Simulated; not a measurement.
Species: Fl. Configuration: [Rn] 5f14 6d10 7s1.5 7p2 7d0.5 (fractional occupations, a model configuration). All-electron calculation, Dirac Kohn-Sham, Wu-Cohen GGA, spin-unpolarised, spherical densities, finite nucleus; open shells are shared between the two j in proportion to 2j + 1; Fermi nuclear charge, rms radius 6.1 fm (estimated from 0.836 A^(1/3) + 0.57 fm). Program: a radial shooting solver on a logarithmic mesh with Libxc functionals.

Radial electron density D(r) = 4 pi r^2 rho(r):

r (bohr),D(r) (e/bohr)
0.000919,76.99
0.001105,91.46
0.001328,107.5
0.001583,124.2
0.001903,142.4
0.002288,160.8
0.00275,178.4
0.003305,193.7
0.003973,205.3
0.004776,211.7
0.00574,212.0
0.0069,206.2
0.008294,195.8
0.00997,184.2
0.01198,176.2
0.01429,176.3
0.01718,186.8
0.02065,205.5
0.02482,224.1
0.02983,231.9
0.03586,223.1
0.0431,204.3
0.05181,193.0
0.06227,203.4
0.07485,227.3
0.08998,236.2
0.1082,212.1
0.13,176.2
0.155,166.3
0.1863,182.0
0.224,181.4
0.2692,141.3
0.3236,94.75
0.389,77.55
0.4676,79.15
0.562,72.34
0.6756,54.54
0.812,37.93
0.9761,27.24
1.173,20.00
1.41,14.07
1.682,9.365
2.021,5.650
2.43,3.156
2.921,1.659
3.511,0.8411
4.22,0.4116
5.072,0.1888
6.097,0.08193
7.329,0.03918
8.809,0.02908
10.59,0.03395
12.73,0.03921
15.18,0.03958
18.24,0.02353
21.93,0.009860
26.36,0.002881
31.68,0.0005245

D(r) has 6 maxima, at r = 0.00530, 0.0298, 0.0864, 0.205, 0.471, 14.1 bohr, and minima at 0.0131, 0.0522, 0.149, 0.398, 8.60 bohr, inside which lie 2.29, 10.47, 30.23, 63.50, 113.57 electrons.

The calculation behind this needed 0.66 s of wall time on one thread (processor not recorded).
